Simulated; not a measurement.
C5H5In, SMILES `C#[C][In]([CH3])[C]#C`. The species carries charge 0 and has multiplicity 1. In takes the def2 core potential.

```xyz
11

C    -1.4939   -0.0550   -2.9011
C    -0.9365   -0.0303   -1.8279
In   -0.0048   -0.0382    0.0453
C    -0.4836   -1.4809    1.5398
C     1.4165    1.4674    0.3408
C     2.2446    2.3247    0.5465
H    -1.9802   -0.0688   -3.8502
H    -1.5030   -1.3125    1.8916
H     0.2022   -1.4068    2.3824
H    -0.4343   -2.4839    1.1144
H     2.9731    3.0844    0.7185
```

(1) List the harmonic frequencies (cm⁻¹, unscaled) at PBE0-D4/def2-TZVP. (Estimate.)

Answers

(1) Computed: 8, 63, 84, 90, 172, 216, 225, 281, 419, 439, 527, 700, 701, 701, 733, 734, 744, 1204, 1449, 1451, 2121, 2122, 3066, 3152, 3174, 3458, 3458.

Wall-clock times of runs on this molecule (11 atoms): PBE0-D4/def2-TZVP relaxation, 24 s; PBE0-D4/def2-TZVP vibrational analysis, 3.2 min. They ran on 4 threads of AMD EPYC 7B13. The hosts were shared, and the program was a development build.
